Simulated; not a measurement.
Consider the redistribution: `C=[N][AlH][SiH3]` + `OBC(F)S` → `OBC(F)[SiH3]` + `C=[N][AlH][SH]`.

Program: an electronic-structure code. Geometries: PBE0-D4/def2-TZVP. ΔE: electronic, gas phase. CCSD(T)/CBS is the MP2 limit (def2-TZVPP, def2-QZVPP) plus CCSD(T) − MP2 in def2-TZVPP, frozen cores. Functionals use def2-TZVPP. B3LYP here is the variant with VWN-RPA as its local correlation; programs differ in this. Each species was taken in one conformer, which may not be the lowest.

| species | B3LYP-D4 energy (Eh) |
| --- | --- |
| `C=[N][AlH][SiH3]` | -628.49189 |
| `OBC(F)S` | -638.81404 |
| `OBC(F)[SiH3]` | -531.31304 |
| `C=[N][AlH][SH]` | -736.03942 |

Question: Work out ΔE.

Answer: ΔE = (-531.31304) + (-736.03942) − (-628.49189) − (-638.81404) = -0.04653 Eh = -29.2 kcal/mol. CCSD(T)/CBS gives -30.0 kcal/mol.

Largest T1 diagnostic among the species: 0.015.

From PBE to PBE0 (25 % exact exchange), in def2-TZVPP and without D4, ΔE moves by −2.4 kcal/mol. In def2-TZVPP, CCSD(T) changes the Hartree–Fock value by +4.5 kcal/mol (the triples alone add +0.8 kcal/mol) and MP2 changes it by +2.1 kcal/mol.

Wall times of runs on species here (8 to 11 atoms): PBE0-D4/def2-TZVPP single point (4 runs), 2.4 to 3.5 s each on 2 to 4 threads; PBE0-D4/def2-TZVP vibrational analysis (3 runs), 87 s to 2.6 min each on 2 threads. They ran on various AMD EPYC, Arm Neoverse and Intel Xeon processors. The hosts were shared, and the program was a development build.
